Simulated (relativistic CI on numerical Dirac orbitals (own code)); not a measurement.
Calculated levels, Fl¹⁰⁶⁺

Calculated at this level of theory: Dirac-Coulomb-Breit CI, orbitals from a KLI potential per configuration, QED by a radiative potential, unscaled Slater integrals (own radial code, finite nucleus).

Configurations in the expansion (outside the closed core 1s2): 2s2 2p4, 2s 2p5, 2p6, 2s2 2p3 3s, 2s2 2p3 3p, 2s2 2p3 3d, 2p5 3s, 2s 2p4 3s, 2p5 3p, 2s2 2p3 4s, 2p5 3d, 2s2 2p3 4p, 2s 2p4 3p, 2s2 2p2 3s2, 2s2 2p3 4d, 2s2 2p3 4f. Levels of other configurations are missing.

| No. | Configuration | Term | J | E (eV) | % | Next component (%) |
| --- | --- | --- | --- | --- | --- | --- |
| 41 | 2p3(4S°) 3s | 3S° | 1 | 31580.9 | 55 | 44 3D° |
| 42 | 2p3(2D°) 3s | 1D° | 2 | 31589.9 | 68 | 30 3D° |
| 43 | 2p3(2P°) 4d | 3F° | 4 | 31613.9 | 53 | 23 5D° |
| 44 | 2p3(4S°) 4d | 3D° | 2 | 31622.1 | 33 | 28 3P° |
| 45 | 2p3(2P°) 4d | 3D° | 3 | 31630.1 | 49 | 20 1F° |
| 46 | 2p3(2P°) 4d | 1P° | 1 | 31640.4 | 31 | 29 3D° |
| 47 | 2p3(2P°) 4f | 3F | 3 | 31648.5 | 33 | 31 3G |
| 48 | 2p3(2P°) 4f | 3G | 4 | 31651.5 | 27 | 25 1G |
| 49 | 2p3(2P°) 4f | 3F | 2 | 31652.9 | 44 | 21 3D |
| 50 | 2p3(2P°) 4f | 3D | 1 | 31659.3 | 61 | 23 5F |
| 51 | 2p3(2P°) 3s | 3P° | 0 | 31696.5 | 100 |  |
| 52 | 2p3(2P°) 3s | 3P° | 1 | 31697.3 | 66 | 33 1P° |
| 53 | 2p3(4S°) 3p | 5P | 1 | 31764.7 | 46 | 22 3D |
| 54 | 2p3(2D°) 3p | 3F | 2 | 31766.7 | 32 | 29 3P |
| 55 | 2p3(2D°) 3p | 3F | 3 | 31770.4 | 44 | 33 1F |
| 56 | 2p3(2P°) 4f | 3F | 4 | 31780.6 | 50 | 19 1G |
| 57 | 2p3(2P°) 4f | 3G | 5 | 31781.4 | 53 | 23 5F |
| 58 | 2p3(4S°) 4f | 3F | 3 | 31782.3 | 33 | 31 3D |
| 59 | 2p3(2P°) 4f | 1D | 2 | 31789.3 | 30 | 29 3D |
| 60 | 2p3(2P°) 3p | 3D | 1 | 31891.6 | 74 | 22 1P |
| 61 | 2p3(2D°) 3p | 3P | 2 | 31904.2 | 47 | 22 1D |
| 62 | 2p3(2P°) 3p | 3P | 0 | 32027.6 | 65 | 33 1S |
| 63 | 2s 2p4(3P)<4P> 3s | 5P | 3 | 32183.1 | 67 | 33 3D |
| 64 | 2s 2p4(3P)<4P> 3s | 3P | 2 | 32255.5 | 56 | 21 3D |
| 65 | 2s 2p4(1S)<2S> 3s | 3S | 1 | 32403.4 | 66 | 19 5P |
| 66 | 2s 2p4(3P)<4P> 3p | 3D° | 3 | 32411.0 | 41 | 22 5D° |
| 67 | 2s 2p4(3P)<4P> 3p | 5P° | 2 | 32421.3 | 28 | 26 3P° |
| 68 | 2s 2p4(3P)<2P> 3s | 1P | 1 | 32421.9 | 36 | 34 3D |
| 69 | 2s 2p4(3P)<2P> 3s | 3P | 2 | 32448.0 | 60 | 21 1D |
| 70 | 2s 2p4(1S)<2S> 3s | 1S | 0 | 32501.4 | 65 | 33 3P |
| 71 | 2s 2p4(1S)<2S> 3p | 3P° | 1 | 32623.7 | 50 | 24 1P° |
| 72 | 2s 2p4(3P)<2P> 3p | 3P° | 1 | 32631.1 | 33 | 22 3D° |
| 73 | 2s 2p4(3P)<2P> 3p | 3D° | 2 | 32631.1 | 31 | 25 3F° |
| 74 | 2s 2p4(1S)<2S> 3p | 3P° | 0 | 32634.1 | 77 | 19 5D° |
| 75 | 2p3(4S°) 3p | 5P | 3 | 35351.5 | 55 | 23 1F |
| 76 | 2p3(4S°) 3p | 3P | 0 | 35353.8 | 100 |  |
| 77 | 2p3(4S°) 3p | 3P | 2 | 35355.1 | 41 | 31 3D |
| 78 | 2p3(2D°) 3p | 3F | 4 | 35358.8 | 100 |  |
| 79 | 2p3(2D°) 3p | 3D | 3 | 35362.3 | 74 | 21 1F |
| 80 | 2p3(2D°) 3p | 1P | 1 | 35362.9 | 57 | 24 3D |
| 81 | 2p3(2D°) 3p | 3P | 1 | 35453.6 | 80 | 6 1P |
| 82 | 2p3(2D°) 3p | 1D | 2 | 35457.9 | 52 | 31 3P |
| 83 | 2p3(2P°) 3p | 3D | 2 | 35507.6 | 44 | 36 1D |
| 84 | 2p3(2P°) 3p | 3P | 1 | 35510.4 | 53 | 27 3S |
| 85 | 2p3(2D°) 3d | 3G° | 3 | 35570.7 | 43 | 26 3D° |

Energies count from the lowest computed level; ° marks odd parity. Percentages are summed over parent terms; the parents shown are those of the largest component, closed shells are left out there, and <> holds an intermediate term.

The mean weight of the leading LS term, summed over parents, in these 45 levels is 53 %, and that of the leading jj configuration (from the same eigenvectors) 100 %, so jj coupling describes them better and the LS labels are nominal.

At this charge energies of transitions that change n are usually good to better than 1 %, and those within a shell (Δn = 0) to a few per cent.

LS names give the leading component of a level, which can be under half, so a name can repeat, a term be missing and a line seem to break the LS rules.

Run time: the calculation behind this took 1.1 s of wall time on one thread (processor not recorded).
